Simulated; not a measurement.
All-electron atom: neutral manganese in [Ar] 3d5.5 4s1.5 (fractional occupations, a model configuration). All-electron calculation, Dirac Kohn-Sham, AM05, spin-unpolarised, spherical densities, finite nucleus; open shells are shared between the two j in proportion to 2j + 1; Fermi nuclear charge, rms radius 3.7057 fm. Program: a radial shooting solver on a logarithmic mesh with Libxc functionals.

Normalised radial functions P(r) = r R(r) (large component), r in bohr:

```
   r/bohr * 2p3/2, o 3p3/2 (the largest magnitude, 1.95, reaches the edge; | marks zero, & curves that meet)
 0.002008                             &
 0.003019                             &
 0.004541                             &
 0.006828                             &
  0.01035                             o*
  0.01557                             o*
  0.02341                             |o *
   0.0352                             | o  *
  0.05294                             |   o     *
  0.07961                             |     o         *
   0.1197                             |       o              *
   0.1815                             |       o                  *
   0.2729                             |  o                    *
   0.4104                       o     |             *
   0.6171               o             |    *
    0.928               o             |*
    1.396                     o       *
    2.099                          o  *
    3.181                             &
    4.784                             &
    7.195                             &
    10.82                             &
```

2p3/2: eigenvalue -623.20 eV, 0 radial nodes, <r> = 0.248 bohr, 90 % of the charge inside 0.407 bohr. 3p3/2: eigenvalue -51.718 eV, 1 radial node at r = 0.314 bohr, <r> = 0.913 bohr, 90 % of the charge inside 1.41 bohr.

Cost: the run behind this took 0.14 s on one thread (processor not recorded).
